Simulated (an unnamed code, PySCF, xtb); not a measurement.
Reaction R1 → 4 P1, each structure at its B3LYP-D3(BJ)/def2-TZVP stationary point, reached from a drawn start (curvature not checked).
P1, H2O (SMILES O) (charge 0, multiplicity 1):
```csv
atom,x (Å),y (Å),z (Å)
O,0.0000,0.0000,0.3896
H,0.0000,0.7650,-0.1949
H,0.0000,-0.7650,-0.1949
```
R1, H8O4 (SMILES O.O.O.O) (charge 0, multiplicity 1):
```xyz
12

O      1.9212    -0.0570     0.0133
H      1.3479     0.7456    -0.0182
H      2.4897     0.0483     0.7821
O      0.0570     1.9212    -0.0133
H     -0.7456     1.3479     0.0182
H     -0.0483     2.4897    -0.7821
O     -1.9212     0.0570     0.0133
H     -1.3479    -0.7456    -0.0182
H     -2.4897    -0.0483     0.7821
O     -0.0570    -1.9212    -0.0133
H      0.7456    -1.3479     0.0182
H      0.0483    -2.4897    -0.7821
```

```json
[
 {"level": "GFN1-xTB", "reaction energy (kcal/mol)": "24.09", "minus MP2/CBS(aug-cc-pVTZ, aug-cc-pVQZ) + ΔCCSD(T)/aug-cc-pVDZ": "-3.58"},
 {"level": "GFN2-xTB", "reaction energy (kcal/mol)": "26.59", "minus MP2/CBS(aug-cc-pVTZ, aug-cc-pVQZ) + ΔCCSD(T)/aug-cc-pVDZ": "-1.07"},
 {"level": "HF/aug-cc-pVDZ", "reaction energy (kcal/mol)": "17.59", "minus MP2/CBS(aug-cc-pVTZ, aug-cc-pVQZ) + ΔCCSD(T)/aug-cc-pVDZ": "-10.08"},
 {"level": "HF/aug-cc-pVTZ", "reaction energy (kcal/mol)": "16.84", "minus MP2/CBS(aug-cc-pVTZ, aug-cc-pVQZ) + ΔCCSD(T)/aug-cc-pVDZ": "-10.83"},
 {"level": "HF/aug-cc-pVQZ", "reaction energy (kcal/mol)": "16.59", "minus MP2/CBS(aug-cc-pVTZ, aug-cc-pVQZ) + ΔCCSD(T)/aug-cc-pVDZ": "-11.08"},
 {"level": "SVWN5/def2-TZVPPD", "reaction energy (kcal/mol)": "46.31", "minus MP2/CBS(aug-cc-pVTZ, aug-cc-pVQZ) + ΔCCSD(T)/aug-cc-pVDZ": "18.65"},
 {"level": "PBE/def2-TZVPPD", "reaction energy (kcal/mol)": "29.05", "minus MP2/CBS(aug-cc-pVTZ, aug-cc-pVQZ) + ΔCCSD(T)/aug-cc-pVDZ": "1.38"},
 {"level": "PBE-D3(BJ)/def2-TZVPPD", "reaction energy (kcal/mol)": "31.26", "minus MP2/CBS(aug-cc-pVTZ, aug-cc-pVQZ) + ΔCCSD(T)/aug-cc-pVDZ": "3.59"},
 {"level": "PBE-D4/def2-TZVPPD", "reaction energy (kcal/mol)": "31.09", "minus MP2/CBS(aug-cc-pVTZ, aug-cc-pVQZ) + ΔCCSD(T)/aug-cc-pVDZ": "3.42"},
 {"level": "BLYP/def2-TZVPPD", "reaction energy (kcal/mol)": "24.23", "minus MP2/CBS(aug-cc-pVTZ, aug-cc-pVQZ) + ΔCCSD(T)/aug-cc-pVDZ": "-3.44"},
 {"level": "BLYP-D4/def2-TZVPPD", "reaction energy (kcal/mol)": "28.44", "minus MP2/CBS(aug-cc-pVTZ, aug-cc-pVQZ) + ΔCCSD(T)/aug-cc-pVDZ": "0.78"},
 {"level": "revPBE-D3(BJ)/def2-TZVPPD", "reaction energy (kcal/mol)": "25.76", "minus MP2/CBS(aug-cc-pVTZ, aug-cc-pVQZ) + ΔCCSD(T)/aug-cc-pVDZ": "-1.91"},
 {"level": "r2SCAN/def2-TZVPPD", "reaction energy (kcal/mol)": "29.46", "minus MP2/CBS(aug-cc-pVTZ, aug-cc-pVQZ) + ΔCCSD(T)/aug-cc-pVDZ": "1.79"},
 {"level": "r2SCAN-D3(BJ)/def2-TZVPPD", "reaction energy (kcal/mol)": "30.20", "minus MP2/CBS(aug-cc-pVTZ, aug-cc-pVQZ) + ΔCCSD(T)/aug-cc-pVDZ": "2.54"},
 {"level": "r2SCAN-D4/def2-TZVPPD", "reaction energy (kcal/mol)": "30.09", "minus MP2/CBS(aug-cc-pVTZ, aug-cc-pVQZ) + ΔCCSD(T)/aug-cc-pVDZ": "2.42"},
 {"level": "B97M-V/def2-TZVPPD", "reaction energy (kcal/mol)": "26.86", "minus MP2/CBS(aug-cc-pVTZ, aug-cc-pVQZ) + ΔCCSD(T)/aug-cc-pVDZ": "-0.81"},
 {"level": "B3LYP/def2-TZVPPD", "reaction energy (kcal/mol)": "25.74", "minus MP2/CBS(aug-cc-pVTZ, aug-cc-pVQZ) + ΔCCSD(T)/aug-cc-pVDZ": "-1.92"},
 {"level": "B3LYP-D3(BJ)/def2-TZVPPD", "reaction energy (kcal/mol)": "29.14", "minus MP2/CBS(aug-cc-pVTZ, aug-cc-pVQZ) + ΔCCSD(T)/aug-cc-pVDZ": "1.47"},
 {"level": "B3LYP-D4/def2-TZVPPD", "reaction energy (kcal/mol)": "28.86", "minus MP2/CBS(aug-cc-pVTZ, aug-cc-pVQZ) + ΔCCSD(T)/aug-cc-pVDZ": "1.19"},
 {"level": "PBE0/def2-TZVPPD", "reaction energy (kcal/mol)": "27.99", "minus MP2/CBS(aug-cc-pVTZ, aug-cc-pVQZ) + ΔCCSD(T)/aug-cc-pVDZ": "0.32"},
 {"level": "PBE0-D3(BJ)/def2-TZVPPD", "reaction energy (kcal/mol)": "29.91", "minus MP2/CBS(aug-cc-pVTZ, aug-cc-pVQZ) + ΔCCSD(T)/aug-cc-pVDZ": "2.24"},
 {"level": "PBE0-D4/def2-TZVPPD", "reaction energy (kcal/mol)": "29.76", "minus MP2/CBS(aug-cc-pVTZ, aug-cc-pVQZ) + ΔCCSD(T)/aug-cc-pVDZ": "2.09"},
 {"level": "BHLYP-D3(BJ)/def2-TZVPPD", "reaction energy (kcal/mol)": "29.06", "minus MP2/CBS(aug-cc-pVTZ, aug-cc-pVQZ) + ΔCCSD(T)/aug-cc-pVDZ": "1.39"},
 {"level": "BHLYP-D4/def2-TZVPPD", "reaction energy (kcal/mol)": "28.68", "minus MP2/CBS(aug-cc-pVTZ, aug-cc-pVQZ) + ΔCCSD(T)/aug-cc-pVDZ": "1.01"},
 {"level": "M06-2X/def2-TZVPPD", "reaction energy (kcal/mol)": "28.34", "minus MP2/CBS(aug-cc-pVTZ, aug-cc-pVQZ) + ΔCCSD(T)/aug-cc-pVDZ": "0.68"},
 {"level": "CAM-B3LYP-D3(BJ)/def2-TZVPPD", "reaction energy (kcal/mol)": "30.97", "minus MP2/CBS(aug-cc-pVTZ, aug-cc-pVQZ) + ΔCCSD(T)/aug-cc-pVDZ": "3.30"},
 {"level": "CAM-B3LYP-D4/def2-TZVPPD", "reaction energy (kcal/mol)": "31.07", "minus MP2/CBS(aug-cc-pVTZ, aug-cc-pVQZ) + ΔCCSD(T)/aug-cc-pVDZ": "3.40"},
 {"level": "wB97X-V/def2-TZVPPD", "reaction energy (kcal/mol)": "27.76", "minus MP2/CBS(aug-cc-pVTZ, aug-cc-pVQZ) + ΔCCSD(T)/aug-cc-pVDZ": "0.09"},
 {"level": "wB97M-V/def2-TZVPPD", "reaction energy (kcal/mol)": "27.69", "minus MP2/CBS(aug-cc-pVTZ, aug-cc-pVQZ) + ΔCCSD(T)/aug-cc-pVDZ": "0.03"},
 {"level": "B2PLYP/def2-TZVPPD", "reaction energy (kcal/mol)": "26.69", "minus MP2/CBS(aug-cc-pVTZ, aug-cc-pVQZ) + ΔCCSD(T)/aug-cc-pVDZ": "-0.98"},
 {"level": "MP2/aug-cc-pVDZ", "reaction energy (kcal/mol)": "28.68", "minus MP2/CBS(aug-cc-pVTZ, aug-cc-pVQZ) + ΔCCSD(T)/aug-cc-pVDZ": "1.01"},
 {"level": "MP2/aug-cc-pVTZ", "reaction energy (kcal/mol)": "28.53", "minus MP2/CBS(aug-cc-pVTZ, aug-cc-pVQZ) + ΔCCSD(T)/aug-cc-pVDZ": "0.86"},
 {"level": "MP2/aug-cc-pVQZ", "reaction energy (kcal/mol)": "28.09", "minus MP2/CBS(aug-cc-pVTZ, aug-cc-pVQZ) + ΔCCSD(T)/aug-cc-pVDZ": "0.42"},
 {"level": "MP2/CBS(aug-cc-pVTZ, aug-cc-pVQZ)", "reaction energy (kcal/mol)": "27.95", "minus MP2/CBS(aug-cc-pVTZ, aug-cc-pVQZ) + ΔCCSD(T)/aug-cc-pVDZ": "0.28"},
 {"level": "SCS-MP2/aug-cc-pVDZ", "reaction energy (kcal/mol)": "25.97", "minus MP2/CBS(aug-cc-pVTZ, aug-cc-pVQZ) + ΔCCSD(T)/aug-cc-pVDZ": "-1.70"},
 {"level": "SCS-MP2/aug-cc-pVTZ", "reaction energy (kcal/mol)": "25.70", "minus MP2/CBS(aug-cc-pVTZ, aug-cc-pVQZ) + ΔCCSD(T)/aug-cc-pVDZ": "-1.97"},
 {"level": "SCS-MP2/aug-cc-pVQZ", "reaction energy (kcal/mol)": "25.18", "minus MP2/CBS(aug-cc-pVTZ, aug-cc-pVQZ) + ΔCCSD(T)/aug-cc-pVDZ": "-2.49"},
 {"level": "CCSD/aug-cc-pVDZ", "reaction energy (kcal/mol)": "26.49", "minus MP2/CBS(aug-cc-pVTZ, aug-cc-pVQZ) + ΔCCSD(T)/aug-cc-pVDZ": "-1.18"},
 {"level": "CCSD(T)/aug-cc-pVDZ", "reaction energy (kcal/mol)": "28.40", "minus MP2/CBS(aug-cc-pVTZ, aug-cc-pVQZ) + ΔCCSD(T)/aug-cc-pVDZ": "0.73"},
 {"level": "MP2/CBS(aug-cc-pVTZ, aug-cc-pVQZ) + ΔCCSD(T)/aug-cc-pVDZ", "reaction energy (kcal/mol)": "27.67", "minus MP2/CBS(aug-cc-pVTZ, aug-cc-pVQZ) + ΔCCSD(T)/aug-cc-pVDZ": "0.00"}
]
```

 The comparison column counts from a level with limits of its own.

P less R. No zero-point or thermal terms. One arrangement of each flexible species, with no search for the lowest. No counterpoise correction.

Cores are frozen in the correlated methods. CBS(a, b) extrapolates the correlation energy as X⁻³ and adds the Hartree–Fock energy of set b.

Run with the unnamed code with Gaussian orbitals; PySCF for M06-2X and the D3/D4 terms; xtb for the GFN methods. Each number belongs to the level named beside it.
